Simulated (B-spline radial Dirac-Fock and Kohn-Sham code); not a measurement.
## Photoelectron lines of Ds⁵⁺ at 5310 eV

System: darmstadtium as Ds⁵⁺, configuration [Rn] 5f14 6d5 (predicted ground configuration).

Input file task.json (cfg lists n, l and occupation; rrms is the nuclear radius in fm):

```json
{"items": [{
  "Z": 110,
  "q": 5,
  "cfg": [[1, 0, 2], [2, 0, 2], [2, 1, 6], [3, 0, 2], [3, 1, 6], [3, 2, 10], [4, 0, 2], [4, 1, 6], [4, 2, 10], [4, 3, 14], [5, 0, 2], [5, 1, 6], [5, 2, 10], [5, 3, 14], [6, 0, 2], [6, 1, 6], [6, 2, 5]],
  "A": 282,
  "rrms": 6.0522,
  "do": ["binding", "quiet", "photo"],
  "hv": [69.5, 80, 99.7, 100, 600, 2800.0, 4000, 5310.0, 5414.7, 10100.0, 12000, 15000, 18400.0, 59300.0, 80000, 135000.0]
}]}
```

Run with: `python xray_run.py task.json out`

Calculated with a radial B-spline solver, using independent-particle photoionisation in a Dirac-Hartree-Slater potential with a Latter tail, all multipoles, thresholds from Dirac-Fock ΔSCF. The asymmetry parameter β is from the dipole term alone. Kinetic energies are from the vacuum level. Open shells are spread statistically over j, without multiplet splitting.

```
subshell  electrons  binding (eV)  kinetic (eV)  σ (kb)     β
      4s          2        2900.8        2409.2    5.31  1.10
   4p1/2          2        2657.9        2652.1    5.65  1.37
   4p3/2          4        1991.7        3318.3    21.9  1.32
   4d3/2          4        1616.9        3693.1    26.6  1.19
   4d5/2          6        1507.0        3803.0    36.0  1.37
   4f5/2          6        1013.6        4296.4    18.1  1.09
   4f7/2          8         982.4        4327.6    22.0  1.06
      5s          2         796.1        4513.9    1.88  1.25
   5p1/2          2         688.1        4621.9    2.04  1.60
   5p3/2          4         503.4        4806.6    6.41  1.47
   5d3/2          4         344.8        4965.2    6.36  1.34
   5d5/2          6         317.9        4992.1    8.41  1.44
   5f5/2          6         129.5        5180.5    3.15  1.13
   5f7/2          8         124.3        5185.7    3.77  1.08
      6s          2         193.6        5116.4   0.474  1.29
   6p1/2          2         153.7        5156.3   0.470  1.64
   6p3/2          4         114.4        5195.6    1.29  1.50
   6d3/2          2         68.27        5241.7   0.454  1.35
   6d5/2          3         65.11        5244.9   0.589  1.44
```

Branching ratios of the spin-orbit partners (statistical value in brackets): 4p 3.89 (2.00), 4d 1.35 (1.50), 4f 1.21 (1.33), 5p 3.15 (2.00), 5d 1.32 (1.50), 5f 1.20 (1.33), 6p 2.74 (2.00), 6d 1.30 (1.50).
